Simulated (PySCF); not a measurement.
SMILES B1C=CC=C1, C$_{4}$H$_{5}$B

Molfile (atoms numbered from 1):
```
C4H5B
     RDKit          3D

 10 10  0  0  0  0  0  0  0  0999 V2000
   -0.1306    1.1780    0.4769 B   0  0  0  0  0  0  0  0  0  0  0  0
   -1.2732    0.2287   -0.0536 C   0  0  0  0  0  0  0  0  0  0  0  0
   -0.6606   -0.8864   -0.4632 C   0  0  0  0  0  0  0  0  0  0  0  0
    0.8330   -0.8093   -0.2650 C   0  0  0  0  0  0  0  0  0  0  0  0
    1.2009    0.3567    0.2752 C   0  0  0  0  0  0  0  0  0  0  0  0
   -0.2479    2.2761    0.9314 H   0  0  0  0  0  0  0  0  0  0  0  0
   -2.3432    0.3799   -0.1070 H   0  0  0  0  0  0  0  0  0  0  0  0
   -1.1352   -1.7648   -0.8907 H   0  0  0  0  0  0  0  0  0  0  0  0
    1.4892   -1.6290   -0.5427 H   0  0  0  0  0  0  0  0  0  0  0  0
    2.2268    0.6167    0.4998 H   0  0  0  0  0  0  0  0  0  0  0  0
  1  2  1  0
  2  3  2  0
  3  4  1  0
  4  5  2  0
  5  1  1  0
  1  6  1  0
  2  7  1  0
  3  8  1  0
  4  9  1  0
  5 10  1  0
M  END
```

Method: quadratic response CAM-B3LYP/def2-TZVPD first hyperpolarisability, Taylor convention, gas phase in PySCF. Geometry: PBE0-D3(BJ)/def2-TZVP.

(1) Give β for the processes computed.

## Answers

(1) In au, Taylor convention; the vector part is βᵢ = ⅓ Σⱼ (βᵢⱼⱼ + βⱼᵢⱼ + βⱼⱼᵢ); β∥ is 3/5 of the vector part along the dipole, the dipole points from − to +:
| process | λ (nm) | β vector norm | β∥ | β HRS | depolarisation ratio |
| --- | --- | --- | --- | --- | --- |
| static β(0;0,0) | ∞ | 62.6 | 37.6 | 23.6 | 7.48 |
| second harmonic β(−2ω;ω,ω) | 1907 | 63.3 | 38.0 | 23.8 | 7.51 |
| Pockels β(−ω;ω,0) | 1907 | 62.9 | 37.7 | – | – |
| Pockels β(−ω;ω,0) | 1064 | 63.4 | 38.0 | – | – |

Second harmonics within 0.3 eV of the first excitation or beyond it are left out.

Which lowest excitations, dipole and polarisabilities go with it?

S1 2.49 eV (f = 0.004); S2 4.55 eV (f = 0.000); S3 4.67 eV (f = 0.001); dipole 0.97 D; isotropic α 56.5 au static, 56.7 au at 1907 nm, 57.1 au at 1064 nm, 57.3 au at 953.5 nm.

The PySCF run behind this (10 atoms in its input) took 21 s of wall time on one thread of Arm Neoverse V2, with a peak memory of 0.8 GiB. The host was shared with other jobs, which can slow a run.
